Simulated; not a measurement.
# Cost against result

The pair of HCN (SMILES C#N, atoms 1–3) and SiH₃Cl (SMILES [SiH3]Cl, atoms 4–8), both closed shells, in one local arrangement (a lower one may exist), relaxed at PBE0-D4/def2-TZVP:

```xyz
8
angstrom
C -0.2211 -0.2515 -2.5426
N -0.5127 -1.1051 -3.2493
H 0.0501 0.5395 -1.8718
Si 0.1080 0.0504 1.6137
Cl 0.5298 1.7055 0.4503
H 1.3237 -0.2829 2.3873
H -0.2625 -1.0551 0.7021
H -1.0153 0.3994 2.5104
```

Interaction energies are counterpoise-corrected; the time is that of the whole pair.

Program: an electronic-structure code. Basis: as named in each row. Cores are frozen in the correlated methods. B3LYP uses VWN-RPA correlation. Extrapolation: Hartree–Fock as exp(−7.88 √X), correlation as X^−2.97.

Times are rough, for one single point on 4 threads of a shared host (Arm Neoverse V2).

The estimate by CCSD(T) at an estimated basis limit (MP2 extrapolated from triple and quadruple zeta, plus CCSD(T) − MP2 in triple zeta) is -0.093 eV.

```csv
method,basis,time (s),interaction energy (eV),method less estimate
HF,STO-3G,under 1,-0.038,0.055
PBE-D4,STO-3G,under 1,-0.111,-0.018
SPW92,def2-SVP,under 1,-0.155,-0.063
B3LYP-D4,6-31G,under 1,-0.111,-0.018
PBE-D4,def2-SVP,under 1,-0.117,-0.024
PBE0-D4,def2-SVP,under 1,-0.117,-0.025
CCSD(T),def2-SVP,1,-0.057,0.036
PBE-D4,def2-TZVPPD,2,-0.103,-0.011
revPBE-D4,def2-TZVPPD,2,-0.086,0.007
BLYP-D4,def2-TZVPPD,2,-0.087,0.005
PBE0-D4,def2-TZVPPD,2,-0.102,-0.009
B3LYP-D4,def2-TZVPPD,2,-0.096,-0.003
HSE06-D4,def2-TZVPPD,2,-0.102,-0.010
wB97M-V,def2-SVP,2,-0.107,-0.014
r2SCAN-D4,def2-TZVPPD,3,-0.084,0.008
B2PLYP,def2-TZVPPD,4,-0.062,0.030
wB97X-V,def2-TZVPPD,6,-0.093,0.000
B97M-V,def2-TZVPPD,6,-0.086,0.006
wB97M-V,def2-TZVPPD,7,-0.090,0.002
MP2,def2-QZVPPD,12,-0.093,-0.001
CCSD(T),def2-TZVPPD,70,-0.079,0.014
```

The T1 diagnostic stays at or below 0.015.
